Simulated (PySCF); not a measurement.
C2H6F2Si, SMILES [C@@H](F)(C)[SiH2]F.

Coordinates come from a ωB97X-D3(BJ)/def2-SVP optimisation. The structure was generated by enumeration; whether it is a known compound was not checked. One conformer was computed; it need not be the lowest.

Two levels are set side by side: PBE/def2-TZVP (PySCF) and B3LYP/def2-TZVP (PySCF). Same geometry, gas phase. Differences are taken from unrounded values.

```
quantity                     B3LYP    PBE  PBE minus B3LYP
---------------------------  -----  -----  ---------------
orbital gap (eV)              8.08   6.14            -1.93
highest occupied level (eV)  -8.31  -7.01             1.29
lowest empty level (eV)      -0.23  -0.87            -0.64
dipole moment (D)             2.65   2.49            -0.16
mean polarisability (bohr³)   50.0   52.0              2.0
```

PBE's occupied levels lie high since its potential decays too fast outside the molecule; exact exchange lowers them and widens the gap. PBE's more diffuse valence density responds more strongly to a field. Differences between two approximate levels are no errors against the true value.

Rough cost on one machine, each run with all the roots and properties that it gave: B3LYP against PBE within a factor of 2.
